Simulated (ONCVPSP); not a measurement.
## What the settings do to the ONCV potential of Am

Base potential:

ONCVPSP 4.0.1 input, shortened (lines: element, Z, core and valence counts, functional; n l f; lmax; l rc ep ncon nbas qcut; lloc lpopt rc5 dvloc0; l nproj debl; icmod fcfact rcfact), LDA (Perdew-Wang 92), scalar-relativistic:

```
  Am 95.00   14    4  -001012      upf
    1    0    2.00
    2    0    2.00
    2    1    6.00
    3    0    2.00
    3    1    6.00
    3    2   10.00
    4    0    2.00
    4    1    6.00
    4    2   10.00
    4    3   14.00
    5    0    2.00
    5    1    6.00
    5    2   10.00
    5    3    6.00
    6    0    2.00
    6    1    6.00
    6    2    1.00
    7    0    2.00
    2
    0    2.20    0.00    4    8    6.80
    1    2.40    0.00    3    6    6.70
    2    4.00    0.00    5    9    3.90
    4    4    1.95    0.00
    0    3    3.80
    1    2    3.60
    2    2    3.70
    1    0.20    0.00
```

All-electron outer shells of the reference configuration (LDA (PZ), scalar-relativistic, ld1.x):

```csv
shell,level (eV),outermost node (bohr),outermost maximum (bohr)
6s,-54.25,0.73,1.26
6p,-25.48,0.83,1.50
5f,-6.12,0.41,0.95
7s,-4.63,1.64,3.27
6d,-2.27,1.00,2.30
```

Cutoffs, loose and tight: the cutoffs (Ha) at which the residual kinetic energy of the hardest occupied pseudo-wave falls to 1 and 0.1 mHa per electron. They do not see the model core or the augmentation charge, which bear on the density cutoff. Test errors are all-electron minus pseudo excitation energies from the reference, over the configurations 6s2 6p6 6d1 7s1; 6s2 6p6 6d1 7s0; 6s2 6p6 6d0 7s0; 6s2 6p6 6d2 7s0. A dash means not determined; rows that change the core or the reference have their own tests. The largest error is taken over the tests solved by every variant that gives reliable tests at all: 6s2 6p6 6d1 7s0; 6s2 6p6 6d1 7s1; 6s2 6p6 6d2 7s0.

A true bound ghost makes a file unfit for plane-wave use even where its test errors are small: the radial tests pick states by their node count and pass the ghost by.

```csv
change,outcome,"cutoff, loose","cutoff, tight",bound ghosts,GHOST(+) flags above zero,largest test error (meV)
base,generated,14 Ha,17 Ha,none,"s, d",-101
d: debl 0.65,generated,14 Ha,17 Ha,none,s,-82
d: rc 5.96,generated,14 Ha,17 Ha,none,"s, d",-424
"reference 6s2 6p6; waves 6s: rc 2.20 bohr, ncon 4, nbas 8, qcut 6.8 1/bohr, 3 projectors, debl 3.8 Ha; d scattering state at 0.29 Ha: rc 4.00 bohr, ncon 5, nbas 9, qcut 3.9 1/bohr, 2 projectors, debl 3.7 Ha","generated, projector energies reset by the program",14 Ha,17 Ha,none,s,+259 over the solved tests; 1 of 4 tests not solved or not reliable
functional BLYP,generated,14 Ha,17 Ha,none,"s, d",-86
d: rc 3.42,generated,14 Ha,17 Ha,none,s,-81
"all radii but the core radius scaled by about 1.23 (s 2.70, p 2.94, d 4.90 bohr); local potential polynomial inside 2.38 bohr (lpopt 4, dvloc0 0 Ha)",generated,12 Ha,15 Ha,none,d,-229
p: qcut 7.2,generated,14 Ha,17 Ha,none,"s, d",-101
```

Question: What comes out with this change to the base: core [Xe] 4f14 5d10, valence charge 17; reference 5f6 6s2 6p6; waves now 6s: rc 1.60 bohr, ncon 3, nbas 8, qcut 4.6 1/bohr, 1 projector; 6p: rc 2.30 bohr, ncon 4, nbas 7, qcut 5.9 1/bohr, 2 projectors, debl 2.2 Ha; d scattering state at 0.31 Ha: rc 1.75 bohr, ncon 4, nbas 7, qcut 5.8 1/bohr, 1 projector; 5f: rc 1.00 bohr, ncon 4, nbas 9, qcut 10.7 1/bohr, 2 projectors, debl 3.6 Ha; local potential polynomial inside 0.90 bohr (lpopt 4, dvloc0 -1 Ha)?

Answer: outcome: generated, projector energies reset by the program; cutoff, loose: 156 Ha; cutoff, tight: 338 Ha; bound ghosts: s, p, d; GHOST(+) flags above zero: none; largest test error (meV): -183 over the solved tests; 2 of 4 tests not solved or not reliable.

Run times: 9 timed runs behind this took 5.6 to 6.6 s of wall time each (median 5.8 s), on one thread (processor not recorded).
